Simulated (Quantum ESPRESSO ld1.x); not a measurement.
Results of a calculation; reference values are marked as such.
Input (ld1.x (Quantum ESPRESSO 7.5)):

```
 &input
    atom='Th',
    iswitch=1,
    rel=0,
    dft='SLA-VWN',
    config='[Rn] 6d2 7s2',
    verbosity='high',
    prefix='ld1',
    max_out_wfc=37,
    file_charge='ld1.rho',
 /
```

Command: `OMP_NUM_THREADS=1 ld1.x < ld1.in > ld1.out`

It prints (banner and zero overlaps left out):

```
     Program LD1 v.7.5 starts

     --------------------------- All-electron run ----------------------------

     atomic number is 90.00
     dft =SLA-VWN   lsd =0 sic =0 latt =0  beta=0.20 tr2=1.0E-14
     Exchange-correlation= SLA-VWN
                           (   1   2   0   0   0   0   0)
     mesh =2015 r(mesh) = 100.70448 a.u. xmin = -7.00 dx = 0.00800
     1 Ry =  13.60569312 eV

     n l     nl                  e(Ry)          e(Ha)          e(eV)
     1 0     1S 1( 2.00)   -7048.878101471   -3524.439050736 -95904.8723100
     2 0     2S 1( 2.00)   -1216.701915881    -608.350957941 -16554.0728896
     2 1     2P 1( 6.00)   -1176.436223489    -588.218111744 -16006.2302356
     3 0     3S 1( 2.00)    -304.159481954    -152.079740977  -4138.3005719
     3 1     3P 1( 6.00)    -284.511619184    -142.255809592  -3870.9777805
     4 0     4S 1( 2.00)     -75.628187928     -37.814093964  -1028.9739164
     4 1     4P 1( 6.00)     -66.650504551     -33.325252276   -906.8263114
     3 2     3D 1(10.00)    -247.692791329    -123.846395664  -3370.0321076
     5 0     5S 1( 2.00)     -16.574113665      -8.287056832   -225.5023043
     5 1     5P 1( 6.00)     -13.165619838      -6.582809919   -179.1273833
     4 2     4D 1(10.00)     -49.910368789     -24.955184394   -679.0651614
     6 0     6S 1( 2.00)      -2.667537460      -1.333768730    -36.2936961
     5 2     5D 1(10.00)      -7.251458859      -3.625729429    -98.6611239
     4 3     4F 1(14.00)     -26.794777746     -13.397388873   -364.5615233
     6 1     6P 1( 6.00)      -1.693841560      -0.846920780    -23.0458885
     6 2     6D 1( 2.00)      -0.345792864      -0.172896432     -4.7047516
     7 0     7S 1( 2.00)      -0.271745048      -0.135872524     -3.6972797

     final scf error:  4.5E-15 reached in  35 iterations

     Etot =  -48707.664462 Ry,  -24353.832231 Ha, -662701.535414 eV

     Ekin =   48693.691317 Ry,   24346.845658 Ha,  662511.421081 eV
     Encl = -115549.135182 Ry,  -57774.567591 Ha,-1572126.073916 eV
     Eh   =   18967.309889 Ry,    9483.654945 Ha,  258063.397719 eV
     Exc  =    -819.530486 Ry,    -409.765243 Ha,  -11150.280298 eV

     normalization and overlap integrals

     s(1S/1S) =  1.000000  <r> =   0.0168  <r2> =    0.0004  r(max) =   0.0112
     s(2S/2S) =  1.000000  <r> =   0.0704  <r2> =    0.0058  r(max) =   0.0606
     s(2P/2P) =  1.000000  <r> =   0.0594  <r2> =    0.0043  r(max) =   0.0469
     s(3S/3S) =  1.000000  <r> =   0.1757  <r2> =    0.0351  r(max) =   0.1634
     s(3P/3P) =  1.000000  <r> =   0.1667  <r2> =    0.0321  r(max) =   0.1532
     s(4S/4S) =  1.000000  <r> =   0.3769  <r2> =    0.1598  r(max) =   0.3578
     s(4P/4P) =  1.000000  <r> =   0.3768  <r2> =    0.1608  r(max) =   0.3549
     s(3D/3D) =  1.000000  <r> =   0.1446  <r2> =    0.0243  r(max) =   0.1196
     s(5S/5S) =  1.000000  <r> =   0.7851  <r2> =    0.6879  r(max) =   0.7410
     s(5P/5P) =  1.000000  <r> =   0.8210  <r2> =    0.7556  r(max) =   0.7651
     s(4D/4D) =  1.000000  <r> =   0.3742  <r2> =    0.1608  r(max) =   0.3438
     s(6S/6S) =  1.000000  <r> =   1.7252  <r2> =    3.3201  r(max) =   1.5844
     s(5D/5D) =  1.000000  <r> =   0.9210  <r2> =    0.9616  r(max) =   0.8354
     s(4F/4F) =  1.000000  <r> =   0.3638  <r2> =    0.1549  r(max) =   0.2929
     s(6P/6P) =  1.000000  <r> =   1.9343  <r2> =    4.2013  r(max) =   1.7301
     s(6D/6D) =  1.000000  <r> =   2.8743  <r2> =    9.6455  r(max) =   2.3076
     s(7S/7S) =  1.000000  <r> =   4.5811  <r2> =   23.6196  r(max) =   3.9757

     ------------------------ End of All-electron run ------------------------
```

Run on one thread of a shared host, so times are rough (Intel(R) Xeon(R) Processor @ 2.60GHz): 0.63 s of CPU time, 0.71 s wall, 35 iterations on 2015 mesh points.
